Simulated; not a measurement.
A set of 12 reactions (substitution), with CCSD(T)/CBS values in kJ/mol:

```tsv
reaction	ΔE
`C=CCOC=C` + `C[SiH2]N` → `C=CN[SiH2]C` + `C=CCO`	-8.7
`BCOC` + `[OH][Sn][Cl]` → `C[O][Sn][Cl]` + `BCO`	5.1
`C[C@]1(F)O[Si@H]1O` + `O[SiH2][SiH3]` → `CO[SiH2][SiH3]` + `O[Si@H]1O[C@H]1F`	82.3
`O/C=C(/F)Cl` + NH₃ → `N/C(F)=C\O` + HCl	-29.7
`C=NC(F)O[SiH3]` + NH₃ → `NC(F)O[SiH3]` + `C=N`	6.4
`C=C(C=N)OC` + HBr → `C=C(Br)OC` + `C=N`	47.4
`[SiH3][CH2][AlH][SiH3]` + `BO` → `BOC[SiH3]` + `[AlH2][SiH3]`	122.0
`NBOCN` + `CCN` → `CCNCN` + `NBO`	-19.1
`CN=C(O)C=N` + `[SiH3][TeH]` → `N=C[Te][SiH3]` + `C/N=C/O`	4.1
`C=CCOC=C` + `C[SiH2]O` → `C=CO[SiH2]C` + `C=COC`	36.6
`N=[C]([AlH2])[SiH3]` + NH₃ → `N=C(N)[SiH3]` + `[AlH3]`	5.3
`COC(N)O` + `[NH2][GeH2][Cl]` → `C[NH][GeH2][Cl]` + `NC(O)O`	-9.2
```

Computed with an electronic-structure code on PBE0-D4/def2-TZVP structures; ΔE is electronic, products minus reactants. CCSD(T)/CBS adds triple-zeta CCSD(T) − MP2 to the extrapolated MP2 energy (def2 sets, frozen cores). This one scheme is used for every species. Double bonds are as drawn, so ΔE can hold a change between cis and trans. DFT in def2-TZVPP. B3LYP here is the variant with VWN-RPA as its local correlation; programs differ in this. def2 core potentials past Kr. For Br, Ge, Sn, Te outer-core shells are correlated without core-valence functions, which leaves a few kJ/mol of doubt a bond. Scalar relativity is left out up to krypton. Each species was taken in one conformer, which may not be the lowest. Close contacts that the SMILES don't draw, and that count in the energies: O···B 1.68 Å in `BCO`.

Task: Give the mean, mean absolute and largest difference (level minus CCSD(T)/CBS, kJ/mol) for: r2SCAN-D4, PBE0-D4, B3LYP-D4, ωB97M-V, PBE, r2SCAN, HF/def2-TZVPP, SCS-MP2/def2-TZVPP, CCSD/def2-TZVPP, CCSD(T)/def2-TZVPP, MP2/def2-QZVPP, HF/CBS(def2), MP2/CBS(def2), CCSD/CBS(def2). (An estimate is asked.)

Result: the program gave:
```csv
level,mean,mean absolute,largest
r2SCAN-D4,-2.2,3.9,-17.0
PBE0-D4,-2.8,3.2,-15.2
B3LYP-D4,-3.7,5.5,-12.9
ωB97M-V,-1.1,3.5,-9.1
PBE,-4.9,6.3,-14.9
r2SCAN,-2.3,4.0,-17.2
HF/def2-TZVPP,-0.1,12.9,33.2
SCS-MP2/def2-TZVPP,-1.4,2.0,-5.4
CCSD/def2-TZVPP,-0.5,3.5,7.5
CCSD(T)/def2-TZVPP,-0.8,2.3,-4.1
MP2/def2-QZVPP,-0.2,3.3,8.4
HF/CBS(def2),0.1,12.9,34.9
MP2/CBS(def2),0.1,4.0,9.8
CCSD/CBS(def2),0.3,1.9,6.0
```

The largest T1 diagnostic in the set is 0.017, for `C[O][Sn][Cl]` (customary mark 0.02).

CCSD(T)/CBS is a level of theory with its own doubt, and the functionals carry their triple-zeta basis error, so these figures describe this set and don't rank the functionals.

Wall-clock times of runs on species here (2 to 15 atoms): PBE0-D4/def2-TZVPP single point (44 runs), 0.2 to 23 s each on 2 to 4 threads, plus one NVIDIA H100 GPU for 2 of the runs; B97M-V/def2-TZVPP single point (35 runs), 0.7 to 19 s each on 2 to 4 threads; MP2/def2-QZVPP single point (34 runs), 4.5 to 49 s each on 2 to 4 threads, plus one NVIDIA H100 GPU for 2 of the runs; PBE0-D4/def2-TZVP vibrational analysis (35 runs), 1.5 s to 5.4 min each on 2 to 4 threads. They ran on various AMD EPYC, Arm Neoverse and Intel Xeon processors (where recorded). Some hosts and some GPUs were shared, and the program was a development build.
